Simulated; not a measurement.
A structure relaxed at PBE0-D4/def2-TZVP, charge 0, multiplicity 1:

```xyz
18

C     1.983    0.128    1.573
N     1.103    0.561    0.549
Mo   -0.378    0.762   -0.319
O    -0.814    2.620   -0.297
N    -1.630   -0.125    0.475
C    -2.300   -0.995    1.371
O    -0.151    0.060   -2.052
C     0.951   -0.452   -2.744
H     1.484   -0.539    2.286
H     2.379    0.988    2.125
H     2.833   -0.410    1.141
H    -1.723    2.876   -0.129
H    -1.642   -1.330    2.182
H    -2.673   -1.880    0.844
H    -3.160   -0.488    1.822
H     0.875   -1.542   -2.821
H     1.896   -0.200   -2.249
H     0.966   -0.036   -3.756
```

Problem. Give its formula and SMILES.

Solution. C3H10MoN2O2, `C[N]=[Mo]([OH])(=[N]C)[O]C`.

Problem. Point group (tolerance 0.08 Å, 0.16 Å for H)?

Solution. C1.

Problem. Summarise the bond lengths by kind.

Solution. 2 × C–N 1.417 to 1.418 Å; 9 × C–H 1.095 to 1.096 Å; 2 × Mo–N 1.728 to 1.729 Å; 2 × Mo–O 1.884 to 1.908 Å; 1 × H–O 0.959 Å; 1 × C–O 1.399 Å.

All numbers were calculated with an electronic-structure code.

Wall-clock time of a run on this molecule (18 atoms): PBE0-D4/def2-TZVP relaxation, 68 s. It ran on one NVIDIA H100 GPU, with 4 threads of AMD EPYC 7R13. The host and GPU were shared, and the program was a development build.
